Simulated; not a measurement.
One start relaxed at several levels (unnamed code in 6-31G; correlated levels with the program's default frozen cores; the program runs unrestricted): LiCl, multiplicity 3.

```xyz
2

Li    -0.5628    -0.5266    -0.5803
Cl     0.5628     0.5266     0.5803
```
Charge 0, spin multiplicity 3.

FCI started from a stationary point reached with frozen-core CCSD(T)/6-31G. Bonds are judged by distance (1.2 times the sum of covalent radii, 1.32 for bridging hydrogen, 1.5 where pieces are held stiffly; atoms across a flat four-ring of two O, N, S or halogen bridges, and doubly bridged s-block atoms, are not joined).

The multiplicity alone is fixed; the levels may sit in different spatial states.

| level | first stationary point | lowering from it (kcal/mol) | final structure | point group | lowest mode (cm⁻¹) | rough cost (core-s, shared machine) |
|---|---|---|---|---|---|---|
| HF | shallow minimum of a very loose contact (lowest mode 11 cm⁻¹) | 0.0 | separated Li + Cl (closest contact Li···Cl 6.1 Å), [Cl].[Li] | C∞v | 11 | 7 |
| r2SCAN | shallow minimum of a very loose contact (lowest mode 37 cm⁻¹) | 0.0 | separated Li + Cl (closest contact Li···Cl 4.1 Å), [Cl].[Li] | C∞v | 37 | 30 |
| MP2 | shallow minimum of a very loose contact (lowest mode 16 cm⁻¹) | 0.0 | separated Li + Cl (closest contact Li···Cl 5.6 Å), [Cl].[Li] | C∞v | 16 | 9 |
| CCSD(T) | shallow minimum of a very loose contact (lowest mode 18 cm⁻¹) | 0.0 | separated Li + Cl (closest contact Li···Cl 5.5 Å), [Cl].[Li] | C∞v | 18 | 50 |
| FCI | shallow minimum of a very loose contact (lowest mode 18 cm⁻¹) | 0.0 | separated Li + Cl (closest contact Li···Cl 5.5 Å), [Cl].[Li] | C∞v | 18 | 1000 (from a pre-relaxed start) |

Which piece holds the spin is not read from the run. Distances between the pieces and their soft modes are only loosely converged.
HF: At this level the state lies 78.2 kcal/mol above the end found at multiplicity 1.
HF, r2SCAN: At the end point <S²> = 2.00.
r2SCAN: At this level the state lies 104.6 kcal/mol above the end found at multiplicity 1.
MP2: At this level the state lies 90.8 kcal/mol above the end found at multiplicity 1.
MP2, CCSD(T): At the end point <S²> of the reference = 2.00.
MP2, CCSD(T), FCI: Frozen core orbitals: 5, fewer than the noble-gas cores hold.
CCSD(T): At this level the state lies 91.6 kcal/mol above the end found at multiplicity 1.
FCI: At this level the state lies 91.7 kcal/mol above the end found at multiplicity 1.
FCI: Full CI is exact only within this basis and frozen core, and gives the lowest state of the symmetry of its starting determinant.
